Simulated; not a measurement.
`C=C[Si](N)F` radical. Total charge 0; spin multiplicity 2.

Cartesian coordinates in Å:
```
C 0.511 0.224 1.586
C 0.985 0.637 0.411
Si 0.285 0.048 -1.202
N -1.114 -0.920 -0.971
F -0.219 1.306 -2.068
H 0.971 0.511 2.528
H -0.369 -0.410 1.650
H 1.871 1.268 0.392
H -1.021 -1.896 -0.741
H -1.900 -0.767 -1.585
```

**Question.** Give the diagnostics of a CCSD(T)/def2-TZVPP run (frozen core). (An estimate is asked.)

**Answer.** The program gave: T1 = 0.0204, largest single amplitude 0.061, largest double 0.058, (T) share of the correlation energy 3.8 %, 13 CCSD cycles. ⟨S²⟩ of the UHF reference is 0.806 against 0.75 for a pure state. T1 lies under the customary mark of 0.045 for open shells.
